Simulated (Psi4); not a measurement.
C3H9O3Si, charge -1, singlet, geometry from GFN2-xTB (a state made from the parent by changing its charge) (a gas-phase anion, which may not be bound at this level); HF/STO-3G run with Psi4.

Here is a job for Psi4.
```
memory 2 GB

molecule mol {
-1 1
C     2.318989   -0.901373    0.320610
O     1.516937    0.209206    0.446222
Si    0.010652    0.189268   -0.300094
C    -0.405600    2.056615   -0.220097
O    -0.106681   -0.515200   -1.665919
O    -0.941042   -0.496980    0.933855
C    -2.264978   -0.737518    0.655207
H     1.986357   -1.713833    0.981766
H     2.303831   -1.282549   -0.706465
H     3.349884   -0.632931    0.588272
H    -1.463039    2.194867   -0.437918
H     0.153018    2.614445   -0.965505
H    -0.204195    2.499731    0.750552
H    -2.695153   -1.361397    1.449763
H    -2.841090    0.199406    0.599973
H    -2.382929   -1.250039   -0.306708
}

set {
  basis sto-3g
  reference rhf
  stability_analysis check
  scf_type pk
}

energy('scf')
print_variables()
```

**Question.** Predict the main parts of the log of this Psi4 run.

**Answer.** 
```
   => Loading Basis Set <=

    Name: STO-3G
    Role: ORBITAL
    Keyword: BASIS

         ---------------------------------------------------------
                                   SCF
               by Justin Turney, Rob Parrish, Andy Simmonett
                          and Daniel G. A. Smith
                              RHF Reference
         ---------------------------------------------------------

  ==> Geometry <==

    Molecular point group: c1
    Full point group: C1

    Geometry (in Angstrom), charge = -1, multiplicity = 1:

       Center              X                  Y                   Z               Mass
    ------------   -----------------  -----------------  -----------------  -----------------
         C            2.304309990071    -0.890978601391     0.336556746729    12.000000000000
         O            1.502257990071     0.219600398609     0.462168746729    15.994914619570
         SI          -0.004027009929     0.199662398609    -0.284147253271    27.976926534650
         C           -0.420279009929     2.067009398609    -0.204150253271    12.000000000000
         O           -0.121360009929    -0.504805601391    -1.649972253271    15.994914619570
         O           -0.955721009929    -0.486585601391     0.949801746729    15.994914619570
         C           -2.279657009929    -0.727123601391     0.671153746729    12.000000000000
         H            1.971677990071    -1.703438601391     0.997712746729     1.007825032230
         H            2.289151990071    -1.272154601391    -0.690518253271     1.007825032230
         H            3.335204990071    -0.622536601391     0.604218746729     1.007825032230
         H           -1.477718009929     2.205261398609    -0.421971253271     1.007825032230
         H            0.138338990071     2.624839398609    -0.949558253271     1.007825032230
         H           -0.218874009929     2.510125398609     0.766498746729     1.007825032230
         H           -2.709832009929    -1.351002601391     1.465709746729     1.007825032230
         H           -2.855769009929     0.209800398609     0.615919746729     1.007825032230
         H           -2.397608009929    -1.239644601391    -0.290761253271     1.007825032230

  Running in c1 symmetry.

  Rotational constants: A =      0.09394  B =      0.05710  C =      0.05064 [cm^-1]
  Rotational constants: A =   2816.27607  B =   1711.92756  C =   1518.13660 [MHz]
  Nuclear repulsion =  417.395537395232054

  Charge       = -1
  Multiplicity = 1
  Electrons    = 66
  Nalpha       = 33
  Nbeta        = 33

  ==> Algorithm <==

  SCF Algorithm Type is PK.
  DIIS enabled.
  MOM disabled.
  Fractional occupation disabled.
  Guess Type is SAD.
  Energy threshold   = 1.00e-06
  Density threshold  = 1.00e-06
  Integral threshold = 1.00e-12

  ==> Primary Basis <==

  Basis Set: STO-3G
    Blend: STO-3G
    Number of shells: 32
    Number of basis functions: 48
    Number of Cartesian functions: 48
    Spherical Harmonics?: true
    Max angular momentum: 1

  ==> Integral Setup <==

  Using in-core PK algorithm.
   Calculation information:
      Number of atoms:                  16
      Number of AO shells:              32
      Number of primitives:             96
      Number of atomic orbitals:        48
      Number of basis functions:        48

      Integral cutoff                 1.00e-12
      Number of threads:                 1

  Performing in-core PK
  Using 1384152 doubles for integral storage.
  We computed 125173 shell quartets total.
  Whereas there are 139656 unique shell quartets.

  ==> DiskJK: Disk-Based J/K Matrices <==

    J tasked:                  Yes
    K tasked:                  Yes
    wK tasked:                  No
    Schwarz Cutoff:          1E-12

  Minimum eigenvalue in the overlap matrix is 2.2836803558E-01.
  Reciprocal condition number of the overlap matrix is 9.8595733312E-02.
    Using symmetric orthogonalization.

  ==> Pre-Iterations <==

  SCF Guess: Superposition of Atomic Densities via on-the-fly atomic UHF (no occupation information).

   -------------------------
    Irrep   Nso     Nmo
   -------------------------
     A         48      48
   -------------------------
    Total      48      48
   -------------------------

  ==> Iterations <==

                        Total Energy        Delta E     RMS |[F,P]|

   @RHF iter SAD:  -619.29085008681250   -6.19291e+02   0.00000e+00
   @RHF iter   1:  -624.22099317815264   -4.93014e+00   1.08843e-02 ADIIS/DIIS
   @RHF iter   2:  -624.43067950190846   -2.09686e-01   4.53857e-03 ADIIS/DIIS
   @RHF iter   3:  -624.46185309347049   -3.11736e-02   1.14561e-03 ADIIS/DIIS
   @RHF iter   4:  -624.46457084431074   -2.71775e-03   3.69906e-04 ADIIS/DIIS
   @RHF iter   5:  -624.46504019015470   -4.69346e-04   8.80745e-05 DIIS
   @RHF iter   6:  -624.46507615736755   -3.59672e-05   2.13674e-05 DIIS
   @RHF iter   7:  -624.46507805053125   -1.89316e-06   5.22175e-06 DIIS
   @RHF iter   8:  -624.46507815108532   -1.00554e-07   1.04897e-06 DIIS
   @RHF iter   9:  -624.46507815547579   -4.39047e-09   2.23224e-07 DIIS
  Energy and wave function converged.

	Presorting SO-basis two-electron integrals.
	Sorting File: SO Ints (nn|nn) nbuckets = 1
	Constructing frozen core operators
	Starting first half-transformation.
	Sorting half-transformed integrals.
	First half integral transformation complete.
	Starting second half-transformation.
	Two-electron integral transformation complete.
	Starting first half-transformation.
	Sorting half-transformed integrals.
	First half integral transformation complete.
	Starting second half-transformation.
	Two-electron integral transformation complete.
    Lowest singlet (RHF->RHF) stability eigenvalues:
       A 0.361218         A 0.362584         A 0.397242         A 0.402181
       A 0.409956

    Lowest triplet (RHF->UHF) stability eigenvalues:
       A 0.228623         A 0.229864         A 0.246628         A 0.318777
       A 0.326809

  ==> Post-Iterations <==

    Orbital Energies [Eh]
    ---------------------

    Doubly Occupied:

[...]
    Virtual:

[...]
    Final Occupation by Irrep:
              A
    DOCC [    33 ]
    NA   [    33 ]
    NB   [    33 ]

  @RHF Final Energy:  -624.46507815547579

   => Energetics <=

    Nuclear Repulsion Energy =            417.3955373952320542
    One-Electron Energy =               -1712.5943540083135304
    Two-Electron Energy =                 670.7337384576055683
    Total Energy =                       -624.4650781554757941

Computation Completed

Properties will be evaluated at   0.000000,   0.000000,   0.000000 [a0]

Properties computed using the SCF density matrix

 Multipole Moments:

 ------------------------------------------------------------------------------------
     Multipole            Electronic (a.u.)      Nuclear  (a.u.)        Total (a.u.)
 ------------------------------------------------------------------------------------

 L = 1.  Multiply by 2.5417464519 to convert [e a0] to [Debye]
 Dipole X            :          1.7342595           -1.8030740           -0.0688145
 Dipole Y            :         -1.2163228            1.2767744            0.0604516
 Dipole Z            :         -1.1602820            1.9587702            0.7984882
 Magnitude           :                                                    0.8037246

 ------------------------------------------------------------------------------------

  Variable Map:
  ----------------------------------------------------------------------------
[...]
  Array Variable Map:
  ----------------------------------------------------------------------------
[...]
[...]
```
